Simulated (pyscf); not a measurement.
**Hydrogen shift: `[CH3][CH]([CH3])[NH-]` → `[CH2-][CH]([CH3])[NH2]`**

Gas phase, singlet surface, charge -1. Bonds broken: H2–C6. Bonds formed: N1–H2. Structures and frequencies: ωB97X-D3(BJ)/def2-SVPD in PySCF.

Transition state (Å):

```xyz
12

N     -0.1775    -1.0164     0.8348
H      0.1185     0.1528     1.5063
H     -0.6788    -1.5729     1.5325
C     -0.7165     0.3910    -1.1090
C     -1.1274    -0.0002     0.3126
C     -0.8934     1.1520     1.3103
H     -0.7373    -0.4899    -1.7712
H     -1.3690     1.1797    -1.5256
H      0.3187     0.7697    -1.0853
H     -2.1734    -0.3787     0.2742
H     -1.6110     1.1132     2.1544
H     -0.8985     2.1794     0.8870
```

One imaginary mode, 1811i cm⁻¹; descent along it reached the two sides named.

```csv
bond,change,reactant side (Å),saddle,product side
H2–C6,breaks,1.104,1.436,2.475
N1–H2,forms,2.8,1.380,1.025
```

Electronic energies relative to a separately optimised conformer of the reactant (kcal/mol); the descent from the saddle ended in a slightly lower conformer, from which the barrier is slightly higher:

```
level                    barrier  reaction energy  reverse barrier
-----------------------  -------  ---------------  ---------------
ωB97X-D3(BJ)/def2-TZVPD     36.4            +11.6             24.7
PBE/def2-TZVPD              31.7            +12.6             19.2
r²SCAN/def2-TZVPD           33.8            +12.4             21.4
B3LYP-D3(BJ)/def2-TZVPD     36.3            +12.3             23.9
PBE0-D3(BJ)/def2-TZVPD      33.8            +11.7             22.1
M06-2X/def2-TZVPD           35.4            +11.2             24.3
ωB97M-D3(BJ)/def2-TZVPD     35.5            +10.8             24.7
HF/def2-TZVPD               46.7            +11.8             34.9
```

With ωB97M-D3(BJ)/def2-TZVPD energies and thermal terms (ideal gas, 1 atm, RRHO with modes under 100 cm⁻¹ raised to 100, one conformer, R ln 2 for rigid chiral ones), in kcal/mol:

| T (K) | ΔH‡ | ΔG‡ | ΔH | ΔG |
|---|---|---|---|---|
| 298 | 32.2 | 32.2 | +11.2 | +10.8 |
| 600 | 31.9 | 32.3 | +11.3 | +10.3 |
| 900 | 31.7 | 32.5 | +11.3 | +9.8 |
| 1200 | 31.4 | 32.8 | +11.3 | +9.3 |

One saddle was located; it need not be the lowest between these sides.
